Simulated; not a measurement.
Reactions of `CBI`.

Gas-phase electronic energies from the program, PBE0-D4/def2-TZVP geometries. CCSD(T)/CBS is the MP2 limit (def2-TZVPP, def2-QZVPP) plus CCSD(T) − MP2 in def2-TZVPP, frozen cores. This one scheme is used for every species, atoms too. Functionals use def2-TZVPP. No spin–orbit coupling; open shells (•) take unrestricted orbitals. Spin–orbit coupling would lower the free atoms: a little for F. Elements past krypton have def2 core potentials. For Br, Ge, I, Se outer-core shells are correlated without core-valence functions, so the limit isn't a true one: a few kJ/mol of doubt a bond, and 10 to 20 or more in all where bonds break to atoms. Scalar relativity is left out up to krypton. Each species was taken in one conformer, which may not be the lowest.

```
                                                            reaction  CCSD(T)/CBS(def2) (kJ/mol)
                    `CBI` + `F[SiH2][SeH]` → `C[SiH](F)[SeH]` + `BI`                           2
                     `CBI` + `B[SiH](C)N=C` → `C=NBI` + `B[SiH](C)C`                         -52
                           `CBI` + `[SH][GeH3]` → `CB[S][GeH3]` + HI                           ?
                     `CBI` + `CC([SiH3])BF` → `CBBF` + `CC([SiH3])I`                         159
`CBI` + `C=[CH][GeH]([NH2])[Cl]` → `C=CBI` + `[CH3][GeH]([NH2])[Cl]`                         -20
                             `CBI` + `OB(Cl)Cl` → `COB(Cl)Cl` + `BI`                           ?
                  `CBI` + `F[Si](F)(F)Br` → `CB(F)I` + `F[SiH](F)Br`                           ?
                                         `CBI` + F• → `C[B]I`• + H–F                        -141
                                 `CBI` + `[SiH3]`• → `C[B]I`• + SiH₄                          48
                                `CBI` + `O=C(O)O` → `CBOC(=O)O` + HI                         -35
```

Fill in the missing values. (An estimate is asked.)

The program gave: `CBI` + `[SH][GeH3]` → `CB[S][GeH3]` + HI: -14.9 kJ/mol; `CBI` + `OB(Cl)Cl` → `COB(Cl)Cl` + `BI`: +106.5 kJ/mol; `CBI` + `F[Si](F)(F)Br` → `CB(F)I` + `F[SiH](F)Br`: +7.2 kJ/mol.

Largest T1 diagnostic: 0.015, for `[SiH3]`•.

Wall-clock times of runs on species here (2 to 13 atoms): PBE0-D4/def2-TZVPP single point (27 runs), 0.15 to 4.8 s each; PBE0-D4/def2-TZVP relaxation (27 runs), 0.76 s to 2.2 min each; MP2/def2-QZVPP single point (20 runs), 7.5 to 36 s each; PBE0-D4/def2-TZVP vibrational analysis (21 runs), 1.2 s to 2.6 min each. They ran on 2 to 4 threads of various AMD EPYC, Arm Neoverse and Intel Xeon processors (where recorded). Some hosts were shared, so the times are rough. The program was a development build.
